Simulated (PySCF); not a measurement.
A species of formula C7H12FOP has this rotational fingerprint, computed with PBE0/pcSseg-1 in PySCF (dipole) on a GFN2-xTB geometry, gas phase:

| Quantity | Value |
| --- | --- |
| Rotational constants | A = 2274, B = 587.1, C = 517.8 MHz |
| Dipole components | \|μa\| = 0.92 D, \|μb\| = 1.55 D, \|μc\| = 1.17 D |
| Inertial defect | -107.06 u·Å² |
| κ | -0.92 |

Problem. Which candidate fits, each taken in the one conformer that was computed?
A. `[CH3:1][C:2]1=[C:3]([F:4])[P@:5]1(=[O:6])[CH2:7][CH:8]([CH3:9])[CH3:10]` with C3–P5–C7–C8 107°, P5–C7–C8–C9 178°
B. `[CH3:1][CH:2]([CH3:3])[C:4]1=[C:5]([F:6])[CH2:7][P@H:8](=[O:9])[CH2:10]1` with C1–C2–C4–C5 -112°, C4–C5–C7–P8 -17°, C5–C7–P8–O9 150°, C7–P8–C10–C4 -25°, C2–C4–C10–P8 -162°
C. `[CH3:1][CH2:2][C:3]1=[C:4]([F:5])[P:6]1[CH2:7][CH2:8][O:9][CH3:10]` with C1–C2–C3–C4 -7°, C4–P6–C7–C8 -108°, P6–C7–C8–O9 30°, C7–C8–O9–C10 -175°
D. `[CH3:1][O:2][CH2:3][CH2:4][P:5]1[CH:6]=[C:7]([F:8])[CH2:9][CH2:10]1` with C1–O2–C3–C4 -171°, O2–C3–C4–P5 35°, C3–C4–P5–C6 174°, C4–P5–C6–C7 94°, C6–C7–C9–C10 11°, C7–C9–C10–P5 -15°, C4–P5–C10–C9 -84°

Solution. C. It is CCC1=C(F)P1CCOC, a near-prolate asymmetric top, point group C1. The candidates at the same level (rigid rotor, commonest isotopes):

```csv
SMILES,A (MHz),B (MHz),C (MHz),μa (D),μb (D),μc (D),Δ (u·Å²),point group,rotor
CC1=C(F)[P@]1(=O)CC(C)C,1814,663.4,608.5,0.26,0.48,3.77,-209.97,C1,near-prolate asymmetric top
COCCP1C=C(F)CC1,2936,580.2,542.0,2.75,0.31,1.30,-110.69,C1,near-prolate asymmetric top
CCC1=C(F)P1CCOC,2274,587.1,517.8,0.92,1.55,1.17,-107.06,C1,near-prolate asymmetric top
CC(C)C1=C(F)C[P@H](=O)C1,1738,771.3,618.7,3.15,0.22,0.89,-129.26,C1,asymmetric top
```

`CC1=C(F)[P@]1(=O)CC(C)C` has A 20 % too low; `COCCP1C=C(F)CC1` has A 29 % too high; `CC(C)C1=C(F)C[P@H](=O)C1` has B 31 % too high. No structure here is proved a minimum.

Cost: 4 timed runs behind this (PBE0/pcSseg-1 NMR shielding; inputs of 22 atoms) took 48 s to 4.1 min of wall time each, on one thread of Arm Neoverse V2 (where recorded). Some hosts were shared with other jobs, which can slow a run.
